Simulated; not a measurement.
Species: At. Configuration: [Xe] 4f13 5d10 6s2 6p6 (not the ground configuration).

All-electron calculation, non-relativistic Kohn-Sham, r2SCAN, spin-polarised, spherical densities, point nucleus; open shells are filled with parallel spins first (spin-orbit coupling, left out, can overturn this in heavy ions); meta-GGA in the generalised Kohn-Sham scheme; relativity is left out, which matters for an element this heavy. Program: a radial shooting solver on a logarithmic mesh with Libxc functionals.

Energy parts (Ry):
part                        energy
total                  -42526.1208
kinetic                 42516.7204
electron-nucleus      -100984.2022
Hartree                 16707.8738
exchange-correlation     -766.5128

Orbitals (lengths in bohr, moments of r in powers of bohr; r(max) is where P^2 peaks):
| orbital | occ. | eigenvalue (Ry) | <r^4> | r(max) |
|---|---|---|---|---|
| 1s up | 1 | -6267.382 | 4.519e-07 | 0.01182 |
| 1s down | 1 | -6267.382 | 4.519e-07 | 0.01182 |
| 2s up | 1 | -1069.441 | 0.00007176 | 0.06407 |
| 2s down | 1 | -1069.437 | 0.00007176 | 0.06407 |
| 2p up | 3 | -1030.985 | 0.00004475 | 0.04967 |
| 2p down | 3 | -1030.982 | 0.00004475 | 0.04967 |
| 3s up | 1 | -261.8852 | 0.002370 | 0.1740 |
| 3s down | 1 | -261.7567 | 0.002368 | 0.1740 |
| 3p up | 3 | -243.4792 | 0.002078 | 0.1634 |
| 3p down | 3 | -243.3643 | 0.002076 | 0.1634 |
| 3d up | 5 | -209.1650 | 0.001358 | 0.1281 |
| 3d down | 5 | -209.0854 | 0.001356 | 0.1281 |
| 4s up | 1 | -62.32766 | 0.04821 | 0.3832 |
| 4s down | 1 | -62.19830 | 0.04827 | 0.3832 |
| 4p up | 3 | -54.05133 | 0.05072 | 0.3810 |
| 4p down | 3 | -53.92043 | 0.05080 | 0.3810 |
| 4d up | 5 | -38.76563 | 0.05588 | 0.3707 |
| 4d down | 5 | -38.63009 | 0.05604 | 0.3708 |
| 4f up | 7 | -18.01105 | 0.06772 | 0.3223 |
| 4f down | 6 | -17.86185 | 0.06830 | 0.3225 |
| 5s up | 1 | -11.92305 | 1.003 | 0.8124 |
| 5s down | 1 | -11.89772 | 1.007 | 0.8132 |
| 5p up | 3 | -8.93803 | 1.292 | 0.8455 |
| 5p down | 3 | -8.91626 | 1.298 | 0.8464 |
| 5d up | 5 | -3.89834 | 2.677 | 0.9372 |
| 5d down | 5 | -3.88318 | 2.694 | 0.9384 |
| 6s up | 1 | -1.27233 | 40.01 | 1.881 |
| 6s down | 1 | -1.26788 | 40.27 | 1.883 |
| 6p up | 3 | -0.59806 | 85.84 | 2.145 |
| 6p down | 3 | -0.59545 | 86.54 | 2.149 |

The highest occupied level is 6p down at -8.102 eV. The electron density at the nucleus is 4.42e+05 e/bohr^3. The density falls to 0.001 e/bohr^3 at r = 4.64 bohr. Virial ratio -V/T = 2.00022.

The run behind this took 0.18 s of wall time on one thread (processor not recorded).
